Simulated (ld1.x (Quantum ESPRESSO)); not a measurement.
# Configuration tests for Np (ultrasoft)

```json
{"Element": "neptunium (Np)", "Generator": "ld1.x (Quantum ESPRESSO) 7.5", "Type": "ultrasoft", "Functional": "PBE", "Relativity": "scalar-relativistic", "Frozen core": "[Xe] 4f14 5d10", "Valence charge": "15", "Reference configuration": "5f4 6s2 6p6 6d1 7s2 7p0", "Partial waves": "6s (bound): rcut 1.80, rcutus 2.10 bohr; 7s (bound): rcut 1.80, rcutus 2.10 bohr; 6p (bound): rcut 2.30, rcutus 2.55 bohr; 7p (bound, empty): rcut 2.30, rcutus 2.55 bohr; 6d (bound): rcut 3.30, rcutus 3.55 bohr; 6d channel at 1.4 Ry: rcut 3.30, rcutus 3.55 bohr; 5f (bound): rcut 1.45, rcutus 2.00 bohr; 5f channel at 3.35 Ry: rcut 1.45, rcutus 2.00 bohr", "Local potential": "all-electron potential smoothed inside 3.10 bohr (lloc = -1)", "Core correction": "none", "Augmentation charge": "PSQ, radius 1.15 bohr"}
```

Energies are relative to the spin-unpolarised reference configuration 5f4 6s2 6p6 6d1 7s2 7p0; without spin polarisation the order of configurations can differ from experiment. The frozen-core shift is the all-electron ΔE with the core orbitals held at their reference shape minus the fully relaxed ΔE.

(1) Give the all-electron excitation energy and the error of the potential for: 5f4 6s2 6p6 6d1 7s1 7p0; 5f4 6s2 6p6 6d1 7s0 7p0; 5f4 6s2 6p6 6d0 7s0 7p0; 5f4 6s2 6p6 6d1.5 7s1.5 7p0; 5f3 6s2 6p6 6d1 7s2 7p0; 5f4 6s2 6p6 6d1 7s0 7p1; 5f4 6s2 6p6 6d0 7s2 7p1.

Answers

(1)

```
      valence configuration  charge  ΔE all-electron (eV)  error AE − PS (meV)  frozen-core shift (meV)
    5f4 6s2 6p6 6d1 7s1 7p0      +1                 6.817                 -1.5                     +4.0
    5f4 6s2 6p6 6d1 7s0 7p0      +2                19.071                 +2.5                      +10
    5f4 6s2 6p6 6d0 7s0 7p0      +3                37.419                  -13                      +16
5f4 6s2 6p6 6d1.5 7s1.5 7p0       0                 1.037                 -0.7                     +1.2
    5f3 6s2 6p6 6d1 7s2 7p0      +1                 9.597                 +235                     -9.1
    5f4 6s2 6p6 6d1 7s0 7p1      +1                10.936                 +1.3                     +5.7
    5f4 6s2 6p6 6d0 7s2 7p1       0                 1.559                 +2.4                     -0.4
```

A variational frozen-core shift is positive and of second order in the change. This column holds negative values, so the frozen-core run of ld1.x carries numerical noise or an error of first order here, and the column gives no more than the rough size of the effect.

The calculation behind this took 3.8 s on one thread (processor not recorded).
